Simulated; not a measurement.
The inner images of a band of C2H6AlCl + H2 (12 atoms, charge 0, multiplicity 1) are given out of order.

Theory: RKS B3LYP-D4/6-31G*.

First end point:

```xyz
12
Properties=species:S:1:pos:R:3
Al -0.001 -0.290 -0.018
Cl -0.020 -0.841 2.048
C 1.752 -0.110 -0.862
H 2.091 -1.077 -1.258
H 1.731 0.591 -1.705
H 2.514 0.229 -0.152
C -1.749 -0.096 -0.871
H -2.278 -1.058 -0.899
H -2.389 0.596 -0.310
H -1.674 0.272 -1.901
H 0.100 2.661 0.485
H 0.078 2.386 1.176
```

Last end point:

```xyz
12
Properties=species:S:1:pos:R:3
Al 0.024 0.796 -0.503
Cl 0.003 0.086 2.229
C 1.727 -0.069 -0.983
H 1.676 -1.164 -0.919
H 2.009 0.172 -2.018
H 2.557 0.263 -0.347
C -1.712 0.003 -0.987
H -1.713 -1.092 -0.894
H -2.535 0.390 -0.374
H -1.966 0.226 -2.034
H 0.057 2.316 0.011
H 0.027 1.338 2.552
```

**Question.** Put them in order from the first end to the last, with their energies above the first end.
A.
```xyz
12
Properties=species:S:1:pos:R:3
Al 0.013 0.248 -0.073
Cl 0.006 -0.266 2.098
C 1.759 -0.019 -0.914
H 1.843 -1.115 -0.979
H 1.906 0.365 -1.931
H 2.596 0.319 -0.294
C -1.742 0.054 -0.918
H -1.880 -1.038 -0.970
H -2.566 0.442 -0.310
H -1.862 0.432 -1.941
H 0.045 2.143 0.669
H 0.038 1.700 1.297
```
B.
```xyz
12
Properties=species:S:1:pos:R:3
Al 0.021 0.718 -0.436
Cl 0.005 0.077 2.325
C 1.747 -0.059 -0.965
H 1.745 -1.156 -0.933
H 2.000 0.226 -1.997
H 2.569 0.292 -0.329
C -1.732 0.011 -0.973
H -1.779 -1.084 -0.925
H -2.544 0.408 -0.352
H -1.960 0.291 -2.012
H 0.050 2.185 0.243
H 0.032 1.357 2.087
```
C.
```xyz
12
Properties=species:S:1:pos:R:3
Al 0.019 0.602 -0.327
Cl 0.010 0.094 2.282
C 1.765 -0.043 -0.934
H 1.806 -1.139 -0.938
H 1.974 0.288 -1.961
H 2.584 0.319 -0.303
C -1.748 0.028 -0.942
H -1.843 -1.066 -0.932
H -2.556 0.438 -0.325
H -1.931 0.355 -1.975
H 0.043 2.063 0.464
H 0.030 1.326 1.627
```
D.
```xyz
12
Properties=species:S:1:pos:R:3
Al 0.005 -0.111 -0.008
Cl -0.001 -0.595 2.081
C 1.753 -0.099 -0.880
H 2.052 -1.141 -1.061
H 1.754 0.408 -1.852
H 2.535 0.347 -0.256
C -1.742 -0.018 -0.875
H -2.098 -1.045 -1.038
H -2.498 0.479 -0.256
H -1.719 0.474 -1.854
H 0.058 2.453 0.535
H 0.056 2.112 1.199
```
E.
```xyz
12
Properties=species:S:1:pos:R:3
Al 0.009 0.069 -0.025
Cl 0.002 -0.444 2.074
C 1.753 -0.054 -0.892
H 1.931 -1.134 -1.010
H 1.828 0.388 -1.893
H 2.577 0.329 -0.281
C -1.740 0.025 -0.893
H -1.974 -1.045 -0.996
H -2.545 0.460 -0.291
H -1.786 0.457 -1.899
H 0.052 2.300 0.599
H 0.047 1.912 1.240
```
F.
```xyz
12
Properties=species:S:1:pos:R:3
Al 0.001 -0.264 -0.020
Cl -0.005 -0.790 2.053
C 1.753 -0.134 -0.876
H 2.145 -1.134 -1.104
H 1.716 0.424 -1.819
H 2.487 0.350 -0.221
C -1.748 -0.061 -0.867
H -2.205 -1.044 -1.045
H -2.442 0.497 -0.227
H -1.687 0.451 -1.834
H 0.075 2.636 0.507
H 0.064 2.334 1.187
```
G.
```xyz
12
Properties=species:S:1:pos:R:3
Al 0.016 0.448 -0.193
Cl 0.009 -0.048 2.197
C 1.766 -0.023 -0.931
H 1.810 -1.122 -0.956
H 1.956 0.323 -1.955
H 2.592 0.318 -0.300
C -1.749 0.049 -0.937
H -1.846 -1.047 -0.948
H -2.564 0.438 -0.319
H -1.912 0.391 -1.967
H 0.043 2.038 0.643
H 0.034 1.501 1.400
```

**Answer.** F (0.00 eV), D (+0.03 eV), E (+0.15 eV), A (+0.47 eV), G (+1.25 eV), C (+1.67 eV), B (+1.62 eV).

Time of the run: 7.2 min on 2 threads of Intel(R) Xeon(R) Processor @ 2.50GHz (Skylake/Cascade Lake), on a shared host, peak memory 0.19 GiB.
